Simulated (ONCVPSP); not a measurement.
## Ca: ONCV pseudisation with PBE, scalar-relativistic reference atom.

ONCVPSP 4.0.1 was run on this input:

```
# ATOM AND REFERENCE CONFIGURATION
# atsym  z   nc   nv     iexc    psfile
  Ca 20.00    3    2        4      upf
#
#   n    l    f
    1    0    2.00
    2    0    2.00
    2    1    6.00
    3    0    2.00
    3    1    6.00
#
# PSEUDOPOTENTIAL AND OPTIMIZATION
# lmax
    2
#
#   l,   rc,      ep,       ncon, nbas, qcut
    0    1.40    0.00    4    8    9.20
    1    0.40    0.00    4    7   24.80
    2    1.15    0.18    3    8    7.10
#
# LOCAL POTENTIAL
# lloc, lpopt,  rc(5),   dvloc0
    4    4    0.30    2.00
#
# VANDERBILT-KLEINMAN-BYLANDER PROJECTORs
# l, nproj, debl
    0    3    3.10
    1    1    1.00
    2    2    0.70
#
# MODEL CORE CHARGE
# icmod, fcfact, rcfact
    3    4.50    1.05
#
# LOG DERIVATIVE ANALYSIS
# epsh1, epsh2, depsh
   -4.00    5.00    0.02
#
# OUTPUT GRID
# rlmax, drl
    6.00    0.01
#
# TEST CONFIGURATIONS
# ncnf
    4
# nvcnf
#   n    l    f
    3
    3    0    2.00
    3    1    6.00
    4    0    2.00
#
    3
    3    0    2.00
    3    1    6.00
    4    0    1.00
#
    3
    3    0    2.00
    3    1    6.00
    4    0    1.50
#
    3
    3    0    2.00
    3    1    5.00
    4    0    2.00
#
```

Command:

```bash
oncvpsp.x < Ca.dat > Ca.out
```

Resulting log (shortened: citation, most of the input echo, consistency checks and plot data are left out):

```
[... start of the log left out ...]

    Fraction of norm inside rc  0.044613
    Optimizing pswf for qcut=   9.20 a_B^-1,  ecut=  42.28 Ha
    Residual kinetic energy error=  3.84D-07 Ha

    Energy error per electron        Cutoff
         Ha          eV             Ha
         0.01000     0.27211       17.12
         0.00100     0.02721       25.15
         0.00010     0.00272       31.52
         0.00001     0.00027       36.37

Calculating optimized projector #   3

 for l=   0

    Fraction of norm inside rc  0.045263
    Optimizing pswf for qcut=   9.20 a_B^-1,  ecut=  42.28 Ha
    Residual kinetic energy error=  1.81D-06 Ha

    Energy error per electron        Cutoff
         Ha          eV             Ha
         0.01000     0.27211       20.62
         0.00100     0.02721       28.72
         0.00010     0.00272       34.59
         0.00001     0.00027       39.07

Calculating optimized projector #   1

 for l=   1

    Fraction of norm inside rc  0.045027
    Optimizing pswf for qcut=  24.81 a_B^-1,  ecut= 307.72 Ha
    Residual kinetic energy error=  1.08D+00 Ha
 ERROR pspot:  first pseudo wave function has node,          program will stop
 ERROR pspot: try changing psp parameters for this l
```

The run stopped because the optimised pseudo-wave of the first projector has a node, so the radial equation cannot be inverted for a potential.

The run took about 0.9 s on one core of a shared server CPU.
